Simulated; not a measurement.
`[NH]=[Ta]([NH2])([NH2])[Cl]`. Charge 0, multiplicity 1. Ta: def2 effective core potential.

Cartesian coordinates in Å:
```
N 0.9482 -0.0667 1.5876
Ta -0.0128 0.4382 0.2006
N -1.6203 -0.7140 0.2204
N 1.1225 0.1000 -1.3834
Cl -0.6466 2.6888 0.2590
H 1.4833 -0.2176 2.4261
H -1.8232 -1.4253 0.9050
H -2.3174 -0.7289 -0.5115
H 2.0585 -0.2733 -1.3648
H 0.8079 0.1986 -2.3390
```

Problem. What are the harmonic wavenumbers in cm⁻¹ at PBE0-D4/def2-TZVP (finite differences of forces, unscaled)? (An estimate is asked.)

Solution. Computed: 135, 136, 183, 204, 227, 290, 365, 417, 473, 497, 536, 544, 580, 611, 678, 684, 1002, 1549, 1553, 3572, 3575, 3676, 3676, 3683.

Problem. Is this a minimum?

Solution. Yes, all 24 modes are real.

Problem. Give the ideal-gas thermochemistry at 298.15 K and 1 bar (rigid rotor, harmonic oscillator; point group Cs, symmetry number 1).

Solution. Zero-point energy 172.5 kJ/mol; H(298) − E = 197.0 kJ/mol; entropy 377.8 J/(mol·K), of which translation 178.4, rotation 116.9, vibration 82.5; G(298) − E = 84.4 kJ/mol.

Wall times of runs on this molecule (10 atoms): PBE0-D4/def2-TZVP relaxation, 24 s; PBE0-D4/def2-TZVP vibrational analysis, 1.9 min. They ran on 4 threads of Intel Xeon Platinum 8488C. The hosts were shared, so the times are rough. The program was a development build.
